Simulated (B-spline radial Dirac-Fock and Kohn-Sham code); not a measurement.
**Pa¹¹⁺: scattering cross sections and density moments**

System: Pa¹¹⁺, configuration 1s2 2s2 2p6 3s2 3p6 3d10 4s2 4p6 4d10 4f14 5s2 5p6 5d10 6s2.

Input of the calculation (task.json; shells as n, l, electrons):

```json
{"items": [{
  "Z": 91,
  "q": 11,
  "cfg": [[1, 0, 2], [2, 0, 2], [2, 1, 6], [3, 0, 2], [3, 1, 6], [3, 2, 10], [4, 0, 2], [4, 1, 6], [4, 2, 10], [4, 3, 14], [5, 0, 2], [5, 1, 6], [5, 2, 10], [6, 0, 2]],
  "A": 231,
  "rrms": 5.6995,
  "do": ["scatter"],
  "s": [0.0, 0.08, 0.1, 0.12, 0.15, 0.18, 0.21, 0.26, 0.31, 0.38, 0.46, 0.55, 0.67, 0.81, 0.98, 1.18, 1.43, 1.73, 2.1, 2.54, 3.07, 3.72, 4.5],
  "pz": [0, 0.1, 0.2, 0.3, 0.4, 0.5, 0.6, 0.8, 1.0, 1.2, 1.4, 1.6, 1.8, 2.0, 2.5, 3.0, 4.0, 5.0, 7.0, 10.0, 15.0, 20.0, 30.0, 40.0, 60.0, 100.0],
  "hv_scatter": [1000, 2000, 5000, 17479.3, 50000, 100000, 200000, 1000000]
}]}
```

Run with: `python xray_run.py task.json out`

Model: Dirac-Fock densities. Program: an atomic code on a B-spline grid.

- Sum of ⟨r⟩: 31.95 bohr
- Sum of ⟨r²⟩: 22.97 bohr²
- Sum of ⟨1/r⟩: 765.27 per bohr
- Langevin diamagnetic susceptibility: -18.2 × 10⁻⁶ cm³/mol
- Lamb shielding (α²/3)Σ⟨1/r⟩: 13580 ppm

Coherent scattering is the Thomson cross section weighted by f₀², without anomalous dispersion; incoherent scattering is Klein-Nishina weighted by S. The Lamb formula is the non-relativistic shielding expression. Electron correlation is left out.

```
hν (keV)  coherent (b)  incoherent (b)  incoherent per electron (b)
       1          4200          0.3620                      0.00453
       2          4038           1.306                       0.0163
       5          3233           5.149                       0.0644
 17.4793          1198           17.83                        0.223
      50         293.0           29.38                        0.367
     100         96.12           31.91                        0.399
     200         28.75           29.49                        0.369
    1000         1.409           16.67                        0.208
```

Incoherent scattering overtakes coherent scattering between 100 and 200 keV.
